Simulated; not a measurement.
All-electron atom: Ho4+ in [Xe] 4f9.

Calculated with a radial shooting solver on a logarithmic mesh with Libxc functionals: scalar-relativistic Kohn-Sham, BLYP, spin-unpolarised, spherical densities, finite nucleus; Fermi nuclear charge, rms radius 5.2022 fm.

Energy parts (hartree):
| part | energy |
|---|---|
| total | -12612.7421 |
| kinetic | 13639.0188 |
| electron-nucleus | -30782.7130 |
| Hartree | 4800.1255 |
| exchange-correlation | -269.1734 |

Orbitals (lengths in bohr, moments of r in powers of bohr; r(max) is where P^2 peaks):
| orbital | occ. | eigenvalue (hartree) | <1/r> | <r^4> | r(max) |
|---|---|---|---|---|---|
| 1s | 2 | -2041.336 | 76.04 | 9.254e-07 | 0.01312 |
| 2s | 2 | -343.1461 | 17.69 | 0.0001447 | 0.07462 |
| 2p | 6 | -304.2722 | 16.38 | 0.0001095 | 0.06060 |
| 3s | 2 | -78.24905 | 6.515 | 0.005499 | 0.2113 |
| 3p | 6 | -66.36773 | 6.097 | 0.005794 | 0.2077 |
| 3d | 10 | -51.27563 | 5.781 | 0.004564 | 0.1696 |
| 4s | 2 | -17.07198 | 2.757 | 0.1328 | 0.4833 |
| 4p | 6 | -13.14957 | 2.528 | 0.1744 | 0.5047 |
| 4d | 10 | -7.84682 | 2.238 | 0.2672 | 0.5213 |
| 4f | 9 | -2.03724 | 1.720 | 1.179 | 0.5138 |
| 5s | 2 | -3.56644 | 1.086 | 4.109 | 1.110 |
| 5p | 6 | -2.58123 | 0.9305 | 7.406 | 1.249 |
| 5d | 0 | -1.39661 | 0.6687 | 27.24 | 1.620 |
| 6s | 0 | -1.23682 | 0.4664 | 98.01 | 2.599 |

The highest occupied level is 4f at -55.436 eV. The density falls to 0.001 e/bohr^3 at r = 3.02 bohr.

Timing: the run behind this took 0.15 s (wall time) on one thread (processor not recorded).
